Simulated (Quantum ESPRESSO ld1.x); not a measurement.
The radon ion Rn+, configuration [Xe] 4f14 5d8 6s2 6p5 7p2 (not the ground configuration). Method: scalar-relativistic Kohn-Sham, LDA (Slater exchange, VWN5 correlation), spin-polarised, spherical densities, point nucleus; open shells are filled with parallel spins first; computed with ld1.x of Quantum ESPRESSO 7.5.

Normalised radial functions P(r) = r R(r), r in bohr:

r,6s up,6s down,6p up
0.00132,0.0616,0.0612,0.0024
0.001817,0.0749,0.0743,0.0041
0.002523,0.0894,0.0887,0.0069
0.003502,0.1031,0.1024,0.0117
0.004823,0.1127,0.1118,0.0192
0.006695,0.1135,0.1127,0.0314
0.009294,0.0982,0.0974,0.0500
0.0128,0.0600,0.0596,0.0753
0.01777,-0.0066,-0.0065,0.1072
0.02467,-0.0920,-0.0913,0.1371
0.03397,-0.1616,-0.1604,0.1460
0.04715,-0.1613,-0.1601,0.1060
0.06546,-0.0400,-0.0397,-0.0027
0.09014,0.1537,0.1526,-0.1421
0.1251,0.2438,0.2420,-0.2017
0.1737,0.0400,0.0397,-0.0538
0.2392,-0.2873,-0.2852,0.2096
0.3321,-0.2612,-0.2591,0.2624
0.461,0.2349,0.2334,-0.0809
0.6349,0.5113,0.5070,-0.4243
0.8813,0.0341,0.0327,-0.2495
1.223,-0.7143,-0.7098,0.3728
1.685,-0.9109,-0.9088,0.8005
2.339,-0.5519,-0.5570,0.7089
3.247,-0.1725,-0.1766,0.3443
4.471,-0.0273,-0.0281,0.0957
6.207,-0.0016,-0.0017,0.0124
8.616,0.0000,0.0000,0.0006
11.87,0.0000,0.0000,0.0000
16.47,0.0000,0.0000,0.0000

6s up: eigenvalue -45.214 eV, 5 radial nodes at r = 0.0173, 0.0702, 0.180, 0.401, 0.894 bohr, <r> = 1.71 bohr, 90 % of the charge inside 2.42 bohr. 6s down: eigenvalue -43.875 eV, 5 radial nodes at r = 0.0173, 0.0702, 0.180, 0.401, 0.894 bohr, <r> = 1.71 bohr, 90 % of the charge inside 2.43 bohr. 6p up: eigenvalue -27.250 eV, 4 radial nodes at r = 0.0650, 0.186, 0.434, 1.02 bohr, <r> = 2.07 bohr, 90 % of the charge inside 2.97 bohr.

Timing: the calculation behind this took 0.98 s (wall time) on one thread of Intel Xeon at 2.6 GHz. The host was shared with other jobs.
